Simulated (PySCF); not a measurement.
Bonds: Zr1-C2 2.481 Å, Zr1-C3 2.492 Å, Zr1-C4 2.483 Å, Zr1-C5 2.486 Å, Zr1-C6 2.491 Å, Zr1-I12 2.725 Å, Zr1-I13 2.724 Å, Zr1-I14 2.725 Å, C2-C3 1.417 Å, C2-C6 1.418 Å, C3-C4 1.415 Å, C4-C5 1.420 Å, C5-C6 1.414 Å. C2 carries H7; C3 carries H8; C4 carries H9; C5 carries H10; C6 carries H11.

Geometry: PBE0-D3(BJ)/def2-SVP; GIAO absolute shieldings from PySCF 2.14.0 with density-fitted response routines, gas phase, scalar relativity only through the core potential, averaged over equivalent atoms.

At B3LYP/pcSseg-1 (def2-TZVP on I, def2-TZVP on Zr) (300 basis functions, 5.2 min wall time on 1 thread of an Intel Xeon, shared host):
```json
{"atoms": "C2/C3/C4/C5/C6", "σ (ppm)": "58.1"}
{"atoms": "H7/H8/H9/H10/H11", "σ (ppm)": "24.65"}
```

Predict the values at PBE0/pcSseg-1 (def2-TZVP on I, def2-TZVP on Zr) on the same geometry.

Answers


```
           atoms  σ at PBE0/pcSseg-1 (def2-TZVP on I, def2-TZVP on Zr)  change
  C2/C3/C4/C5/C6                                                  63.9    +5.8
H7/H8/H9/H10/H11                                                 24.40   -0.25
```

The largest change is at C2/C3/C4/C5/C6 (carbon bonded to 2 C, Zr, H). Cost: 300 basis functions, 6 min wall time on 1 thread of an Intel Xeon, shared host.

I, Zr is described by an effective core potential, so it has no shielding of its own here; spin–orbit effects on the atoms bonded to it, which can be large, are absent, and the values of these neighbours are rough.
